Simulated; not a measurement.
Fr+, configuration [Xe] 4f14 5d10 6p6 6s(up 1, down 1) (the NIST ground configuration).

Calculated with a radial shooting solver on a logarithmic mesh with Libxc functionals: scalar-relativistic Kohn-Sham, SCAN, spin-polarised, spherical densities, finite nucleus; meta-GGA in the generalised Kohn-Sham scheme; Fermi nuclear charge, rms radius 5.6951 fm.

Energy parts (hartree):
part                       energy
total                 -24251.9919
kinetic                27898.9791
electron-nucleus      -60880.4274
Hartree                 9158.7714
exchange-correlation    -429.3150

Orbitals (lengths in bohr, moments of r in powers of bohr; <r^-3> diverges for s and p1/2):
orbital,occ.,eigenvalue (hartree),<1/r>,<r>,<r^-3>
1s,2,-3727.449,111.3,0.01480,-
2s,2,-683.3027,26.23,0.06219,-
2p,6,-577.6924,22.51,0.05718,37610
3s,2,-169.2449,9.710,0.1603,-
3p,6,-139.3359,8.644,0.1634,8934
3d,10,-111.0196,8.060,0.1485,1038
4s,2,-41.37326,4.206,0.3500,-
4p,6,-31.54256,3.751,0.3747,2272
4d,10,-20.83265,3.382,0.3912,237.9
4f,14,-9.25219,3.018,0.3972,51.05
5s,2,-8.46702,1.832,0.7514,-
5p,6,-5.57152,1.586,0.8476,480.7
5d,10,-2.34782,1.273,1.034,38.33
6s,2,-1.26479,0.7314,1.775,-
6p,6,-0.65556,0.5726,2.226,61.45

The highest occupied level is 6p at -17.839 eV. The electron density at the nucleus is 4.457e+06 e/bohr^3 (large components only). The density falls to 0.001 e/bohr^3 at r = 4.18 bohr.

Cost: the run behind this took 0.4 s (wall time) on one thread (processor not recorded).
